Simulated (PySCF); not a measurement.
H8N4Si, SMILES N[Si](N)(N)N. Heavy atoms are numbered as in [NH2:1][Si:2]([NH2:3])([NH2:4])[NH2:5]. Hydrogens are named by the atom that carries them.

Coordinates come from a B3LYP-D3(BJ)/def2-SVP optimisation. The values are those of a single conformer.

Level of theory: PySCF with PBE0/def2-TZVP.

ESP charges are fitted to the potential on shells at 1.4 to 2.0 van der Waals radii. Atomic charges (e), one atom of each kind:

```csv
atom,Löwdin,meta-Löwdin,Mulliken,IAO,ESP fit
N1 (NH2),-0.26,-0.77,-0.63,-0.89,-1.14
Si2,-0.20,1.22,0.64,1.44,1.39
H on N1,0.15,0.23,0.23,0.27,0.38
```

Q: Give the Mayer and Wiberg (Löwdin basis) orders of the bonds. (An estimate is asked for; the answer gives what the named calculation found.)

A: 
```csv
bond,Mayer,Wiberg
N1–Si2,1.14,1.46
Si2–N3,1.14,1.46
Si2–N4,1.14,1.46
Si2–N5,1.14,1.46
```
